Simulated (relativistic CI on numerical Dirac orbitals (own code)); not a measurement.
## Calculated levels, Cf40+

Method of calculation: Dirac-Coulomb-Breit CI, KLI orbitals optimised for each configuration, model QED (radiative potential, 1s self-energy scaled to tabulated hydrogen-like ionisation energies), unscaled Slater integrals (own radial code, finite nucleus).

Configuration list (outside the closed core [Ar] 3d10): 4s²4p⁶4d¹⁰4f¹², 4s²4p⁶4d⁹4f¹³, 4s²4p⁶4d¹⁰4f¹¹5s, 4s²4p⁶4d⁸4f¹⁴, 4s²4p⁶4d¹⁰4f¹⁰5s², 4s²4p⁶4d¹⁰4f¹¹5p, 4s²4p⁵4d¹⁰4f¹³, 4s²4p⁶4d¹⁰4f¹⁰5s5p, 4s²4p⁶4d⁹4f¹²5s, 4s4p⁶4d¹⁰4f¹³, 4s²4p⁴4d¹⁰4f¹⁴, 4s²4p⁶4d¹⁰4f¹¹5f, 4s²4p⁶4d⁸4f¹³5s, 4s²4p⁶4d¹⁰4f¹¹6p, 4p⁶4d¹⁰4f¹⁴, 4s4p⁶4d⁹4f¹⁴. Levels of other configurations are missing.

The lowest level is 4s²4p⁶4d¹⁰4f¹² ³H6, with 94 % of that term; Hund's rules for 4s²4p⁶4d¹⁰4f¹² give ³H with J = 6, in agreement.

| No. | Configuration | Term | J | E (eV) | % | Lifetime (s) | jj configuration (%) |
| --- | --- | --- | --- | --- | --- | --- | --- |
| 1 | 4s²4p⁶4d¹⁰4f¹² | ³H | 6 | 0.000 | 94 |  | 4f7/2^6 (98) |
| 2 | 4s²4p⁶4d¹⁰4f¹² | ³F | 4 | 1.697 | 60 | 1.49e+04 | 4f7/2^6 (100) |
| 3 | 4s²4p⁶4d¹⁰4f¹² | ¹D | 2 | 8.012 | 53 | 8.17e+00 | 4f7/2^6 (97) |
| 4 | 4s²4p⁶4d¹⁰4f¹² | ³H | 5 | 16.593 | 100 | 1.62e-05 | 4f5/2^5 4f7/2^7 (100) |
| 5 | 4s²4p⁶4d¹⁰4f¹² | ³P | 0 | 18.187 | 63 | 2.36e-01 | 4f7/2^6 (96) |
| 6 | 4s²4p⁶4d¹⁰4f¹² | ¹G | 4 | 18.674 | 36 | 3.85e-05 | 4f5/2^5 4f7/2^7 (100) |
| 7 | 4s²4p⁶4d¹⁰4f¹² | ³F | 3 | 19.251 | 100 | 2.07e-05 | 4f5/2^5 4f7/2^7 (100) |
| 8 | 4s²4p⁶4d¹⁰4f¹² | ³P | 2 | 24.948 | 58 | 2.78e-05 | 4f5/2^5 4f7/2^7 (93) |
| 9 | 4s²4p⁶4d¹⁰4f¹² | ¹I | 6 | 26.722 | 94 | 5.92e-05 | 4f5/2^5 4f7/2^7 (98) |
| 10 | 4s²4p⁶4d¹⁰4f¹² | ³P | 1 | 28.879 | 100 | 2.95e-05 | 4f5/2^5 4f7/2^7 (100) |
| 11 | 4s²4p⁶4d¹⁰4f¹² | ³H | 4 | 34.956 | 69 | 1.11e-05 | 4f5/2^4 4f7/2^8 (99) |
| 12 | 4s²4p⁶4d¹⁰4f¹² | ¹D | 2 | 40.686 | 46 | 1.04e-05 | 4f5/2^4 4f7/2^8 (96) |
| 13 | 4s²4p⁶4d¹⁰4f¹² | ¹S | 0 | 54.357 | 63 | 5.88e-06 | 4f5/2^4 4f7/2^8 (96) |
| 14 | 4s²4p⁶4d¹⁰4f¹¹5s | ⁵I° | 8 | 268.547 | 82 |  | 4f7/2^5 5s (94) |
| 15 | 4s²4p⁶4d¹⁰4f¹¹5s | ³I° | 7 | 270.951 | 57 | 3.99e-07 | 4f7/2^5 5s (95) |
| 16 | 4s²4p⁶4d¹⁰4f¹¹5s | ³G° | 5 | 273.921 | 45 | 1.92e-07 | 4f7/2^5 5s (99) |
| 17 | 4s²4p⁶4d¹⁰4f¹¹5s | ³F° | 4 | 275.232 | 24 | 1.39e-07 | 4f7/2^5 5s (98) |
| 18 | 4s²4p⁶4d¹⁰4f¹¹5s | ³H° | 6 | 275.748 | 50 | 1.88e-07 | 4f7/2^5 5s (95) |
| 19 | 4s²4p⁶4d¹⁰4f¹¹5s | ¹H° | 5 | 277.209 | 27 | 1.04e-07 | 4f7/2^5 5s (94) |
| 20 | 4s²4p⁶4d¹⁰4f¹¹5s | ³P° | 2 | 277.458 | 39 | 5.21e-08 | 4f7/2^5 5s (98) |
| 21 | 4s²4p⁶4d¹⁰4f¹¹5s | ³D° | 1 | 278.136 | 40 | 3.41e-08 | 4f7/2^5 5s (99) |
| 22 | 4s²4p⁶4d¹⁰4f¹¹5s | ³D° | 3 | 283.001 | 60 | 1.25e-07 | 4f7/2^5 5s (92) |
| 23 | 4s²4p⁶4d¹⁰4f¹¹5s | ³D° | 2 | 283.831 | 33 | 2.23e-07 | 4f7/2^5 5s (91) |
| 24 | 4s²4p⁶4d¹⁰4f¹¹5s | ⁵I° | 7 | 285.367 | 70 | 1.10e-06 | 4f5/2^5 4f7/2^6 5s (97) |
| 25 | 4s²4p⁶4d¹⁰4f¹¹5s | ³F° | 4 | 285.844 | 45 | 3.18e-07 | 4f7/2^5 5s (89) |
| 26 | 4s²4p⁶4d¹⁰4f¹¹5s | ⁵I° | 6 | 286.301 | 53 | 2.61e-06 | 4f5/2^5 4f7/2^6 5s (97) |
| 27 | 4s²4p⁶4d¹⁰4f¹¹5s | ³F° | 3 | 286.947 | 27 | 9.48e-08 | 4f7/2^5 5s (89) |
| 28 | 4s²4p⁶4d¹⁰4f¹¹5s | ⁵F° | 5 | 290.075 | 37 | 3.83e-07 | 4f5/2^5 4f7/2^6 5s (97) |
| 29 | 4s²4p⁶4d¹⁰4f¹¹5s | ³H° | 4 | 290.211 | 32 | 3.00e-07 | 4f5/2^5 4f7/2^6 5s (97) |
| 30 | 4s²4p⁶4d¹⁰4f¹¹5s | ⁵G° | 6 | 291.127 | 41 | 1.11e-06 | 4f5/2^5 4f7/2^6 5s (96) |

Energies count from the lowest computed level; ° marks odd parity; lifetimes are radiative, by E1, M1, E2, M2 decay to levels of this space only; some are left blank where a channel outside the calculation adds to the decay or the decay crosses a small, uncertain gap. Filled j subshells are mostly left out of the jj labels.

The mean weight of the leading LS term, summed over parents, in these 30 levels is 57 %, and that of the leading jj configuration (from the same eigenvectors) 96 %, so jj coupling describes them better and the LS labels are nominal.

At this charge energies of transitions that change n are usually good to better than 1 %, and those within a shell (Δn = 0) to a few per cent. Terms inside the open d or f shell come out 10 to 20 % too wide with unscaled integrals.

LS names give the leading component of a level, which can be under half, so a name can repeat, a term be missing and a line seem to break the LS rules.

Timing: the calculation behind this took 1.7 s (wall time) on one thread (processor not recorded).
